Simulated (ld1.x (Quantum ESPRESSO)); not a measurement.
Building the TM potential for H (Z = 1) (LDA (PZ), non-relativistic).

ld1.x (Quantum ESPRESSO) 7.5 input, shortened:

```
&input
   title='H', zed=1., rel=0, dft='PZ', iswitch=3,
   config='1s1 2p-2'
 /
 &inputp
   pseudotype=2, tm=.true., lloc=-1, rcloc=0.75,
   nlcc=.false.
 /
2
1S  1  0   1.00   0.00  0.85  0.85  0.0
2P  2  1  -2.00   0.50  0.70  0.70  0.0
 &test
   configts(1)='1s1'
 /
```

All-electron outer shells of the reference configuration (LDA (PZ), non-relativistic, ld1.x):

| shell | level (eV) | outermost node (bohr) | outermost maximum (bohr) |
| --- | --- | --- | --- |
| 1s | -6.36 | – | 1.05 |

Calculated quality:

| Quantity | Value |
| --- | --- |
| Cutoffs needed | 30 Ry and 55 Ry (the cutoffs (Ry, on a coarse ladder) from which the occupation-weighted sum of valence levels, in a spherical-Bessel basis at the reference potential, stays within 10 and 1 mRy of its value at 400 Ry) |
| Ghost test | no extra level below or beside the all-electron valence levels (s, p, d, f tested) (spherical-Bessel basis up to 400 Ry, 20 bohr box) |

Generation and tests took about 1.3 s on one core of a shared server CPU.
